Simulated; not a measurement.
1,2-elimination

Start structure (SiH$_{4}$SO$_{3}$, singlet), relaxed at PBE0-D4/def2-TZVP:

Si1  (-0.026, 0.086, -0.046)
O2  (1.185, 0.453, 0.981)
S3  (-1.119, -1.513, 0.825)
H4  (-0.018, -2.135, 1.276)
O5  (-1.108, 1.279, -0.319)
O6  (0.683, -0.231, -1.480)
H7  (1.960, 0.861, 0.589)
H8  (-1.667, 1.543, 0.414)
H9  (0.110, -0.343, -2.240)
(Å)

The step: SiH₄SO₃ ([OH][Si]([OH])([OH])[SH]) → SiH₂SO₂ ([OH][Si]([OH])[S]) + H₂O (still joined by a long Si–O bond); bonds formed: O2–H4; bonds broken: S3–H4; bonds weakened to dative contacts: Si1–O2. Basis: def2-TZVPP and def2-QZVPP; cores frozen in the correlated methods. Extrapolation: Hartree–Fock as exp(−7.88 √X), correlation as X^−2.97. Energies below are by CCSD(T) at an estimated basis limit (MP2 extrapolated from triple and quadruple zeta, plus CCSD(T) − MP2 in triple zeta).

(1) What are the electronic barrier and the energy of the step, from the start structure to the end structure? (Judge from chemistry; the value comes from the calculation.)

The T1 diagnostic stays at or below 0.013.

Results:

(1) The calculation gives: Barrier 1.607 eV; step energy 1.304 eV (uphill); reverse barrier, their difference, 0.303 eV. Barrier and step energy count from the start structure, the reverse barrier from the end structure.

The saddle point: One imaginary mode of 1072i cm⁻¹.
```
  pair  start (Å)  saddle (Å)  end (Å)
 O2–H4       2.87        1.17     0.98
Si1–O2       1.63        1.80     1.93
 S3–H4       1.34        1.78     2.60
```

Zero-point energy (harmonic, PBE0-D4): ZPE is 1.454 eV at the start and 1.416 eV at the saddle, so the barrier goes from 1.607 to 1.568 eV.

First-order rate constant out of the start structure at 298 K by transition-state theory, with harmonic vibrational free energies alone and no tunnelling: ΔA‡ = 1.592 eV, so k = (kB T/h) exp(−ΔA‡/kB T) ≈ 10^-14 s⁻¹ (an order of magnitude at best: rotation, the number of equivalent paths and anharmonicity are left out).

Labels in which every atom is bracketed show which atoms are joined, not bond orders.

For scale, one of the runs: CCSD(T)/def2-TZVPP, 233 basis functions, launched by `dft run in.yaml --threads 4 --pin off --events-out ev --progress --plain --max-ram 9574MiB`. Time: 100 s of wall clock on 4 CPU threads of an Arm Neoverse V2; the host was shared. Peak host memory: 4.1 GiB.
